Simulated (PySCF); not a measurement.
Al(H)(F)2(NH3) (AlF2H4N), SMILES N.[F][AlH][F] (of its parts, which are bonded in the computed structure), neutral, multiplicity 1. The structure is a stationary point at TPSSh-D3(BJ)/def2-SVP.

All values below come from PySCF with TPSSh-D3(BJ)/def2-SVP.

Harmonic wavenumbers (cm⁻¹): 106, 135, 195, 251, 449, 574, 582, 681, 698, 767, 897, 1223, 1629, 1641, 1975, 3431, 3550, 3561. Rotational constants (GHz): 5.669, 5.380, 3.335; symmetry number 1.

Q: Work out the zero-point energy and the ideal-gas rigid-rotor harmonic-oscillator thermochemistry at 298.15 K and 1 atm.

A: ZPE = ½ Σ hcν = ½ × 22344 cm⁻¹ = 31.94 kcal/mol. H − E(el) = 36.48 kcal/mol. Entropy in cal/(mol K): translation 39.16, rotation 25.56, vibration 12.96, total 77.68. G − E(el) = 13.32 kcal/mol. Cp = 22.15 cal/(mol K). Modes under 150 cm⁻¹ make the vibrational entropy uncertain.
